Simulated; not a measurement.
Am III, configuration [Rn] 5f7 (the NIST ground configuration). Calculated with a radial shooting solver on a logarithmic mesh with Libxc functionals: Dirac Kohn-Sham, HCTH/407, spin-unpolarised, spherical densities, finite nucleus; open shells fill j = l - 1/2 first; Fermi nuclear charge, rms radius 5.9048 fm.

Unscreened Slater integrals over Kohn-Sham orbitals (eV). Large and small components are both included.

\begin{tabular}{lr}
integral & value \\ \hline
F0(5f7/2,5f7/2) & 18.643 \\
F2(5f7/2,5f7/2) & 9.0319 \\
F4(5f7/2,5f7/2) & 5.8194 \\
F6(5f7/2,5f7/2) & 4.2446 \\
F0(5f7/2,5f5/2) & 18.949 \\
F2(5f7/2,5f5/2) & 9.1959 \\
F4(5f7/2,5f5/2) & 5.9309 \\
G2(5f7/2,5f5/2) & 9.1841 \\
G4(5f7/2,5f5/2) & 5.9250 \\
G6(5f7/2,5f5/2) & 4.3241 \\
F0(5f7/2,6p3/2) & 15.175 \\
F2(5f7/2,6p3/2) & 6.7380 \\
G2(5f7/2,6p3/2) & 4.6460 \\
G4(5f7/2,6p3/2) & 3.3745 \\
F0(5f7/2,6p1/2) & 16.785 \\
G4(5f7/2,6p1/2) & 4.3818 \\
F0(5f5/2,5f5/2) & 19.268 \\
F2(5f5/2,5f5/2) & 9.3752 \\
F4(5f5/2,5f5/2) & 6.0546 \\
F0(5f5/2,6p3/2) & 15.327 \\
F2(5f5/2,6p3/2) & 6.7029 \\
G2(5f5/2,6p3/2) & 4.4836 \\
G4(5f5/2,6p3/2) & 3.2782 \\
F0(5f5/2,6p1/2) & 16.990 \\
G2(5f5/2,6p1/2) & 6.0327 \\
F0(6p3/2,6p3/2) & 13.619 \\
F2(6p3/2,6p3/2) & 7.4396 \\
F0(6p3/2,6p1/2) & 14.552 \\
G2(6p3/2,6p1/2) & 7.4202 \\
F0(6p1/2,6p1/2) & 15.802 \\
\end{tabular}

Run time: the calculation behind this took 0.25 s (wall time) on one thread (processor not recorded).
